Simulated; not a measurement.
Isolated molecules relaxed with PBE0-D4/def2-TZVP; ΔE leaves out vibrations. CCSD(T)/CBS is the MP2 limit (def2-TZVPP, def2-QZVPP) plus CCSD(T) − MP2 in def2-TZVPP, frozen cores. This one scheme is used for every species. Functionals use def2-TZVPP. One conformer a species, not always the lowest.

Consider the hydrogenolysis of a C–Cl bond: `FC[SiH2]CCl` + H₂ → `C[SiH2]CF` + HCl.

**Question.** Is it downhill or uphill in electronic energy at CCSD(T)/CBS, and by how much? (Estimate.)

**Answer.** The calculation gave: Downhill: ΔE = -94.5 kJ/mol.

**Question.** What do these levels give: LDA (SPW92), revPBE-D4, PBE0-D4, r2SCANh-D4, CAM-B3LYP-D4, PBE-QIDH, CCSD(T)/def2-SVP, HF/def2-TZVPP, MP2/def2-TZVPP, CCSD(T)/def2-TZVPP, HF/def2-QZVPP, MP2/CBS(def2)? (An estimate is asked.)

**Answer.** The program gave: LDA (SPW92) -93.2, revPBE-D4 -83.5, PBE0-D4 -95.0, r2SCANh-D4 -95.6, CAM-B3LYP-D4 -97.9, PBE-QIDH -99.3, CCSD(T)/def2-SVP -104.4, HF/def2-TZVPP -112.1, MP2/def2-TZVPP -94.7, CCSD(T)/def2-TZVPP -98.0, HF/def2-QZVPP -112.2, MP2/CBS(def2) -91.1 kJ/mol.

**Question.** What do rigid-rotor, harmonic-oscillator terms from PBE0-D4/def2-TZVP frequencies (298.15 K, 1 bar) make of the CCSD(T)/CBS value? (Estimate.)

**Answer.** Computed: ΔZPE = +12.3 kJ/mol, ΔH = -84.2 kJ/mol, ΔS = 25 J/(mol·K), ΔG = -91.8 kJ/mol.

Largest T1 diagnostic among the species: 0.011.

From BLYP to BHLYP (50 % exact exchange), in def2-TZVPP and without D4, ΔE moves by −8.6 kJ/mol. The D4 term adds +8.9 kJ/mol with B3LYP and +4.8 kJ/mol with PBE0; it sums over pairs of atoms, weighted by their polarisabilities, and B3LYP, whose exchange is more repulsive, gets the larger term. Leaving LDA and LC-ωPBE aside and taking each functional with its dispersion term where it has one, the values, not all of them listed here, spread over 19.1 kJ/mol, from B97M-V to revPBE-D4.

B3LYP here is the variant with VWN-RPA as its local correlation; programs differ in this.

Wall-clock times of runs on species here (2 to 11 atoms): CCSD(T)/def2-QZVPP single point (2 runs), 0.15 to 0.95 s each on 2 threads; PBE0-D4/def2-TZVPP single point (4 runs), 0.05 to 3.8 s each on 2 to 4 threads; CCSD(T)/def2-SVP single point (4 runs), 0.1 to 5.5 s each on 2 to 4 threads; r2SCANh-D4/def2-TZVPP single point (4 runs), 0.2 to 7 s each on 2 to 4 threads; PBE0-D4/def2-TZVP relaxation (4 runs), 0.15 to 28 s each on 2 to 4 threads; CCSD(T)/def2-TZVPP single point (4 runs), 0.1 s to 8.8 min each on 2 to 4 threads. The processor was Arm Neoverse V1 (where recorded). Some hosts were shared, and the program was a development build.
